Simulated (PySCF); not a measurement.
Sn(OMe)2(OEt)(NH2), SMILES CC[O][Sn]([NH2])([O]C)[O]C at its GFN2-xTB optimised geometry (Å):

```
22

C     -2.7611    -1.8362    -1.8288
C     -1.4125    -2.0713    -2.4877
O     -0.4363    -2.5711    -1.6105
Sn     0.2840    -1.6351     0.0000
N      2.3189    -1.6351     0.0000
O     -0.4751     0.2268     0.0000
C      0.1049     1.2942     0.7034
O     -0.1700    -2.5730     1.7152
C     -1.4654    -2.8814     2.1565
H     -3.4903    -1.5223    -2.5710
H     -3.1060    -2.7491    -1.3487
H     -2.6565    -1.0543    -1.0758
H     -1.0683    -1.1493    -2.9683
H     -1.4975    -2.8498    -3.2558
H      2.6413    -2.1193     0.8350
H      2.6565    -2.1760    -0.7927
H     -0.4804     2.1760     0.4333
H      1.1451     1.4591     0.4186
H      0.0501     1.1500     1.7845
H     -1.3419    -3.3220     3.1487
H     -1.9552    -3.6098     1.5062
H     -2.0970    -1.9932     2.2435
```

Level of theory: PBE0/def2-SVP, def2 effective core potentials past Kr (PySCF 2.14.0). The core electrons that the potentials of Sn replace are not part of the density. Cells within 0.4 Å of a nucleus heavier than hydrogen are left out (blank, or x).

Map of the electrostatic potential (hartree/e), clipped to [-0.08, 0.12] on the plane z = 1.5 Å:

```
|33333333333333333333333333333|
|33333333333333333333333333333|
|33333333333333333333333333333|
|33333333333333333333333333333|
|33333333333333333333333333333|
|33333333333333333333333333333|
|33333333333344444433333333333|
|33333333333344454443333333333|
|33333333333445776443333333333|
|33333333333459998544333333333|
|33333333333479999544333333333|
|33333333223479999543333333333|
|33333332222359998543333333333|
|33333332222246776543332223333|
|33333333222234565543322223333|
|33333333322334566654322223333|
|33333333333345788754332233333|
|33333344444456899865443333333|
|33333445555557899865565443333|
|33333446777689999766799754433|
|33333446899999998656899864443|
|3333344599999xx97445799765443|
|33333446999999x94234577654444|
|33333459999999940123455554444|
|33333459999963100123444444443|
|33333459999531001123344444443|
|33333446985432111223333444433|
|33333344444332222233333333333|
|33333333333332222233333333333|
```
Scale: ten equal steps from -0.067 (start of '0') to 0.120 (end of '9'), in the order '0123456789'; x runs from -5.00 to 5.00, y from -5.00 (bottom) to 5.00 (top).
